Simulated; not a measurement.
Basis-set series for `C[NH][Ga]([CH3])[CH3]`. Total charge 0; spin multiplicity 1. The geometry is a stationary point of PBE0-D4/def2-TZVP. It is one conformer, not always the lowest.

```
atom    x (Å)    y (Å)    z (Å)
  C1   1.7596   1.5378  -0.2345
  N2   1.1873   0.2640  -0.5935
 Ga3  -0.3878  -0.4579  -0.0152
  C4  -0.8548  -2.2331  -0.7207
  C5  -1.4300   0.6337   1.2486
  H6   2.7373   1.4399   0.2557
  H7   1.8914   2.2016  -1.0992
  H8   1.1016   2.0561   0.4676
  H9   1.7586  -0.2544  -1.2420
 H10  -1.8154  -2.1998  -1.2412
 H11  -0.9541  -2.9558   0.0934
 H12  -0.1002  -2.6033  -1.4170
 H13  -1.6961   1.5941   0.7998
 H14  -2.3508   0.1322   1.5500
 H15  -0.8465   0.8449   2.1482
```

```
functional       basis  functions  energy (Eh)  HOMO (eV)  LUMO (eV)
   PBE0-D4    def2-SVP        138  -2099.13030      -6.23       0.27
   PBE0-D4  def2-TZVPP        312  -2099.57473      -6.35       0.14
   ωB97M-V    def2-SVP        138  -2099.37364      -8.56       1.97
   ωB97M-V  def2-TZVPP        312  -2099.82836      -8.69       1.77
```

Give the rows for def2-QZVPP. (Best estimate.)

The program gave:
```tsv
functional	basis	functions	energy (Eh)	HOMO (eV)	LUMO (eV)
PBE0-D4	def2-QZVPP	617	-2099.62891	-6.37	0.03
ωB97M-V	def2-QZVPP	617	-2099.88101	-8.72	1.22
```

Positive LUMOs are unbound and depend on the basis. Scalar relativity is left out up to krypton.

Wall-clock times of runs on this molecule (15 atoms): PBE0-D4/def2-SVP single point, 2.6 s on 2 threads; wB97M-V/def2-TZVPP single point, 5.5 s on one NVIDIA H100 GPU, with 2 threads; wB97M-V/def2-SVP single point, 9 s on 2 threads; PBE0-D4/def2-TZVP vibrational analysis, 93 s on one NVIDIA H100 GPU, with 2 threads. The processor was AMD EPYC 7R13. The hosts and some GPUs were shared, and the program was a development build.
